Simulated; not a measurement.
Values are calculated unless marked as measured or tabulated.
Kinetic energies: the exact non-interacting value of the Kohn-Sham orbitals and orbital-free approximations, as 100 (|E| - |E exact|)/|E exact|, negative where the magnitude is too small. Species: Xe [Xe]; Sb4+ [Kr] 4d10 5s1; Cn [Rn] 5f14 6d10 7s2; Rb8+ [Ar] 3d10 4s1; S+ [Ne] 3s2 3p3. Code: a radial shooting solver on a logarithmic mesh with Libxc functionals. Model: non-relativistic Kohn-Sham, exchange-only PBE, spin-polarised, spherical densities, point nucleus. Every spin shell is full or empty, so the densities are truly spherical. Functionals are evaluated on that one density, not self-consistently.

| functional | Xe | Sb4+ | Cn | Rb8+ | S+ |
|---|---|---|---|---|---|
| exact (hartree) | 7231.32 | 6309.46 | 40935.6 | 2919.71 | 397.029 |
| Thomas-Fermi | -5.19 | -5.26 | -4.13 | -5.85 | -7.27 |
| TF + vW | +35.33 | +36.06 | +27.46 | +40.48 | +53.55 |
| TF + vW/9 | -0.69 | -0.67 | -0.62 | -0.70 | -0.51 |
| TF + vW/5 | +2.92 | +3.00 | +2.19 | +3.42 | +4.90 |
| LC94 | +0.05 | +0.07 | +0.04 | +0.05 | +0.19 |
| APBEK | +0.10 | +0.12 | +0.05 | +0.12 | +0.31 |
| revAPBEK | +0.27 | +0.30 | +0.17 | +0.34 | +0.67 |
| Perdew 92 | -0.68 | -0.66 | -0.61 | -0.69 | -0.49 |
| Pearson | -0.91 | -0.91 | -0.74 | -1.07 | -1.54 |
| LKT | +18.61 | +19.07 | +14.03 | +21.85 | +30.68 |
| DePristo-Kress | -0.12 | -0.09 | -0.20 | -0.07 | +0.08 |
| Ernzerhof | -0.42 | -0.39 | -0.45 | -0.34 | +0.12 |

Time and hardware: 5 timed runs behind this needed 0.19 to 0.53 s of wall time each (median 0.29 s), on one thread (processor not recorded).
